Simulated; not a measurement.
Reaction (isomerisation): `C[Si](C)(F)BF` → `C[SiH2]CB(F)F`

Gas-phase electronic energies from the program, PBE0-D4/def2-TZVP geometries. CBS: MP2 limit from def2 TZ/QZ plus the TZ coupled-cluster correction, frozen cores. One conformer a species, not always the lowest.

```tsv
species	MP2/def2-QZVPP energy (Eh)
`C[Si](C)(F)BF`	-593.75541
`C[SiH2]CB(F)F`	-593.78484
```

Problem. Work out ΔE.

Solution. ΔE = (-593.78484) − (-593.75541) = -0.02943 Eh = -0.80 eV. CCSD(T)/CBS gives -0.75 eV.

Largest T1 diagnostic among the species: 0.012.

From PBE to PBE0 (25 % exact exchange), in def2-TZVPP and without D4, ΔE moves by −0.04 eV.

Wall times of runs on species here: CCSD(T)/def2-TZVPP single point (2 runs), 7.5 s to 4.9 min each. They ran on one NVIDIA H100 GPU, with 2 threads of AMD EPYC 7R13. Shared hosts and GPUs; development build.
